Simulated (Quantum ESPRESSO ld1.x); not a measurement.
The run below uses ld1.x (Quantum ESPRESSO 7.5).

```
 &input
    atom='Am',
    iswitch=1,
    rel=1,
    lsd=1,
    dft='SLA-VWN',
    config='[Hg] 5f3 6p4',
    verbosity='high',
    prefix='ld1',
    max_out_wfc=37,
    file_charge='ld1.rho',
 /
```

Command: `OMP_NUM_THREADS=1 ld1.x < ld1.in > ld1.out`

It prints, in part:

```
     Program LD1 v.7.5 starts

     --------------------------- All-electron run ----------------------------

     scalar relativistic calculation

     atomic number is 95.00
     dft =SLA-VWN   lsd =1 sic =0 latt =0  beta=0.20 tr2=1.0E-14
     Exchange-correlation= SLA-VWN
                           (   1   2   0   0   0   0   0)
     mesh =2145 r(mesh) =  99.29777 a.u. xmin = -8.00 dx = 0.00800
     1 Ry =  13.60569312 eV, c = 137.03599908

     n l     nl                  e(Ry)          e(Ha)          e(eV)
     1 0     1S 1( 1.00)   -9237.850374108   -4618.925187054-125687.3573063
     2 0     2S 1( 1.00)   -1755.803964942    -877.901982471 -23888.9299311
     2 1     2P 1( 3.00)   -1442.248054968    -721.124027484 -19622.7844431
     3 0     3S 1( 1.00)    -454.382587054    -227.191293527  -6182.1900399
     3 1     3P 1( 3.00)    -368.100855388    -184.050427694  -5008.2672767
     4 0     4S 1( 1.00)    -124.295980073     -62.147990036  -1691.1329613
     4 1     4P 1( 3.00)     -96.158907323     -48.079453662  -1308.3085841
     3 2     3D 1( 5.00)    -297.221390792    -148.610695396  -4043.9030327
     5 0     5S 1( 1.00)     -34.649311601     -17.324655800   -471.4279006
     5 1     5P 1( 3.00)     -25.734662871     -12.867331436   -350.1379256
     4 2     4D 1( 5.00)     -69.246570630     -34.623285315   -942.1475898
     6 0     6S 1( 1.00)     -11.517462349      -5.758731175   -156.7030583
     5 2     5D 1( 5.00)     -16.694091567      -8.347045784   -227.1346868
     4 3     4F 1( 7.00)     -41.183004046     -20.591502023   -560.3233149
     5 3     5F 1( 3.00)      -8.229395299      -4.114697649   -111.9666270
     6 1     6P 1( 3.00)      -8.956574950      -4.478287475   -121.8604102
     1 0     1S 2( 1.00)   -9237.840761283   -4618.920380641-125687.2265171
     2 0     2S 2( 1.00)   -1755.796603939    -877.898301970 -23888.8297796
     2 1     2P 2( 3.00)   -1442.238882702    -721.119441351 -19622.6596481
     3 0     3S 2( 1.00)    -454.344732824    -227.172366412  -6181.6750069
     3 1     3P 2( 3.00)    -368.061338803    -184.030669401  -5007.7296262
     4 0     4S 2( 1.00)    -124.263345063     -62.131672532  -1690.6889394
     4 1     4P 2( 3.00)     -96.127280102     -48.063640051  -1307.8782738
     3 2     3D 2( 5.00)    -297.188496284    -148.594248142  -4043.4554801
     5 0     5S 2( 1.00)     -34.522630648     -17.261315324   -469.7043184
     5 1     5P 2( 3.00)     -25.580350605     -12.790175302   -348.0384003
     4 2     4D 2( 5.00)     -69.212068151     -34.606034075   -941.6781597
     6 0     6S 2( 1.00)     -11.264179779      -5.632089889   -153.2569734
     5 2     5D 2( 5.00)     -16.508340139      -8.254170069   -224.6074099
     4 3     4F 2( 7.00)     -41.138875488     -20.569437744   -559.7229153
     5 3     5F 2( 0.00)      -8.002408622      -4.001204311   -108.8783160
     6 1     6P 2( 1.00)      -8.719669650      -4.359834825   -118.6371494

     final scf error:  6.5E-15 reached in  26 iterations

     Etot =  -60720.925485 Ry,  -30360.462742 Ha, -826150.278287 eV
     Total magnetization:    5.00 Bohr mag.

     Ekin =   72554.514993 Ry,   36277.257496 Ha,  987154.465680 eV
     Encl = -154053.539437 Ry,  -77026.769718 Ha,-2096005.182086 eV
     Eh   =   21740.800434 Ry,   10870.400217 Ha,  295798.658956 eV
     Exc  =    -962.701475 Ry,    -481.350737 Ha,  -13098.220837 eV
```

Run on one thread of a shared host, so times are rough (Intel(R) Xeon(R) Processor @ 2.60GHz): 0.89 s of CPU time, 0.94 s wall, 26 iterations on 2145 mesh points.
